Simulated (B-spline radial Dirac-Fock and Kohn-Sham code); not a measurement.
**How the binding energies of At⁵¹⁺ add up**

System: the At⁵¹⁺ ion, [Ar] 3d10 4s2 4p4; nuclear rms radius 5.5391 fm (A = 210).

The run's input, task.json:

```json
{"items": [{
  "Z": 85,
  "q": 51,
  "cfg": [[1, 0, 2], [2, 0, 2], [2, 1, 6], [3, 0, 2], [3, 1, 6], [3, 2, 10], [4, 0, 2], [4, 1, 4]],
  "A": 210,
  "rrms": 5.5391,
  "do": ["binding"]
}]}
```

Command: `python xray_run.py task.json out`

Method: Dirac-Fock energy differences between relaxed states, corrected for Breit and QED terms. Computed with a radial B-spline solver. No correlation. Energies are counted from the vacuum level. Subshells whose hole state is unreliable or did not converge are left out.

All terms are in eV, carry their sign (relaxation lowers the binding energy) and add up to the binding energy; ⟨r⟩ is the mean radius of the orbital in the initial state.

```
subshell  −ε (Koopmans)  relaxation    Breit  self-energy  vacuum polarisation  binding energy  ⟨r⟩ (bohr)
       K        99144.9      -60.12  -366.95      -249.56                55.87         98524.2       0.015
      L1        20363.2      -23.17   -44.77       -38.86                 8.27         20264.7       0.063
      L2        19663.4      -27.88   -72.77        -2.04                 0.69         19561.4       0.052
      M1         6988.2       -4.86    -9.64        -9.39                 1.97          6966.3       0.162
      M2         6679.5       -5.63   -15.59        -0.72                 0.18          6657.7       0.153
      M4         5577.7       -6.36    -7.28         0.62                -0.09          5564.6       0.146
      M5         5447.8       -5.87    -4.99         0.28                -0.09          5437.1       0.151
      N1         3319.1       -0.57    -3.18        -3.08                 0.65          3312.9       0.326
    N2,3         3046.9       -0.58    -3.50        -0.28                 0.00          3042.6       0.344
```

For the deepest level, K (1s), the Breit terms make up -0.372 % of the binding energy, QED -0.197 % and orbital relaxation -0.061 %.

Spin-orbit splittings: 3d 127.5 eV.

Going to the tabulated ground configuration of the next ion removes an electron from N2,3 (4p), computed at 3042.6 eV. NIST lists 2977 ± 4 eV as the ionisation energy of this species (theoretical), -65.57 eV from the computed value. Where a p, d or f shell is open in either ion the computed value averages over both j values and all terms, while the table refers to the lowest levels; that difference holds spin-orbit splitting (largest in heavy or highly charged ions), term energies where several electrons share open shells, and correlation, and it can reach 10 % or more.
